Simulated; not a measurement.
Values are calculated unless marked as measured or tabulated.
Species: Lr. Configuration: [Rn] 5f14 7s2 7p1.

Level of theory: scalar-relativistic Kohn-Sham, LDA (Slater exchange, VWN5 correlation), spin-polarised, spherical densities, finite nucleus; open shells are filled with parallel spins first (spin-orbit coupling, left out, can overturn this in heavy ions); Fermi nuclear charge, rms radius 5.95 fm (estimated from 0.836 A^(1/3) + 0.57 fm); hard spherical wall at 12 bohr (a radial shooting solver on a logarithmic mesh with Libxc functionals).

Energy parts (hartree):
part                       energy
total                 -37474.2210
kinetic                46563.8186
electron-nucleus      -97181.5397
Hartree                13707.8684
exchange-correlation    -564.3683

Orbitals (lengths in bohr, moments of r in powers of bohr; <r^-3> diverges for s and p1/2; r(max) is where P^2 peaks):
orbital,occ.,eigenvalue (hartree),<r^-3>,<1/r>,r(max)
1s up,1,-5646.174,-,152.9,0.006499
1s down,1,-5646.174,-,152.9,0.006499
2s up,1,-1104.893,-,36.12,0.04018
2s down,1,-1104.893,-,36.12,0.04018
2p up,3,-875.6510,78050,27.98,0.03567
2p down,3,-875.6509,78050,27.98,0.03567
3s up,1,-288.7011,-,13.13,0.1148
3s down,1,-288.7010,-,13.13,0.1148
3p up,3,-226.6372,19810,10.89,0.1206
3p down,3,-226.6371,19810,10.89,0.1206
3d up,5,-181.9166,1955,9.951,0.09920
3d down,5,-181.9166,1955,9.951,0.09920
4s up,1,-78.20654,-,5.760,0.2544
4s down,1,-78.20646,-,5.760,0.2544
4p up,3,-58.03302,5524,4.886,0.2779
4p down,3,-58.03293,5524,4.886,0.2779
4d up,5,-41.00065,507.5,4.400,0.2803
4d down,5,-41.00056,507.5,4.400,0.2803
4f up,7,-24.09866,117.9,4.059,0.2383
4f down,7,-24.09858,117.9,4.059,0.2383
5s up,1,-18.38264,-,2.691,0.5139
5s down,1,-18.38250,-,2.691,0.5139
5p up,3,-11.82609,1472,2.263,0.5786
5p down,3,-11.82594,1472,2.263,0.5786
5d up,5,-5.89942,114.4,1.905,0.6429
5d down,5,-5.89921,114.4,1.905,0.6429
5f up,7,-0.52904,14.77,1.346,0.7631
5f down,7,-0.52851,14.78,1.347,0.7631
6s up,1,-2.69916,-,1.138,1.070
6s down,1,-2.69846,-,1.138,1.070
6p up,3,-1.19574,218.8,0.8607,1.315
6p down,3,-1.19471,219.0,0.8612,1.315
6d up,0,-0.11788,5.210,0.4562,2.034
6d down,0,-0.10987,5.460,0.4653,2.017
6f up,0,0.09371,0.02691,0.1471,7.551
6f down,0,0.10331,0.02321,0.1438,7.758
7s up,1,-0.25030,-,0.3772,2.817
7s down,1,-0.23847,-,0.3819,2.790
7p up,1,-0.07568,13.63,0.2465,4.240
7p down,0,-0.06016,13.55,0.2448,4.226

The highest occupied level is 7p up at -2.059 eV. The configuration is held as typed, so some empty levels lie below it. The density falls to 0.001 e/bohr^3 at r = 5.28 bohr. Summed over all electrons, <r^2> = 99.61 bohr^2, which gives a Langevin (diamagnetic) susceptibility term of -78.9 x 10^-6 cm^3/mol. The spin density at the nucleus is -17.46 e/bohr^3 (1s -0.25, 2s 0.05, 3s 0.07, 4s -0.01, 5s 0.07, 6s -0.45, 7s -16.95).

Cost: the run behind this took 0.35 s on one thread (processor not recorded).
